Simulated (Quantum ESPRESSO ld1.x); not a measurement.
Am+, 94 electrons, occupied as [Rn] 5f8 (not the ground configuration). Calculated with ld1.x of Quantum ESPRESSO 7.5: Dirac Kohn-Sham, PBEsol, spin-unpolarised, spherical densities, point nucleus; open shells fill j = l - 1/2 first.

Radial electron density D(r) = 4 pi r^2 rho(r):

r (bohr),D(r) (e/bohr)
0.0005283,12.16
0.000615,14.88
0.0007103,17.98
0.0008269,21.89
0.0009549,26.28
0.001112,31.74
0.001284,37.78
0.001495,45.16
0.001726,53.15
0.002009,62.65
0.002321,72.62
0.002702,84.04
0.00312,95.45
0.003632,107.8
0.004195,119.2
0.004884,130.3
0.00564,139.2
0.006566,146.1
0.007583,149.7
0.008828,149.9
0.01019,147.0
0.01187,141.6
0.01382,135.6
0.01596,131.6
0.01858,131.6
0.02145,137.3
0.02498,149.3
0.02884,164.0
0.03358,178.1
0.03878,185.1
0.04514,182.1
0.05214,170.7
0.0607,156.6
0.0701,150.1
0.0816,156.2
0.09424,170.4
0.1097,181.1
0.1267,174.9
0.1475,150.7
0.1704,125.2
0.1983,113.9
0.229,121.2
0.2666,132.1
0.3104,126.1
0.3585,101.9
0.4173,71.31
0.482,52.13
0.5611,44.86
0.648,42.68
0.7544,37.91
0.8712,30.51
1.014,22.81
1.171,17.50
1.364,13.61
1.575,10.52
1.833,7.421
2.117,4.812
2.465,2.705
2.847,1.407
3.314,0.6406
3.827,0.2866
4.455,0.1198
5.146,0.05222
5.99,0.02117

D(r) has 4 maxima, at r = 0.00828, 0.0400, 0.112, 0.278 bohr, and minima at 0.0173, 0.0707, 0.198 bohr, inside which lie 2.09, 10.85, 30.18 electrons.

The run behind this took 1.1 s of wall time on one thread (processor not recorded).
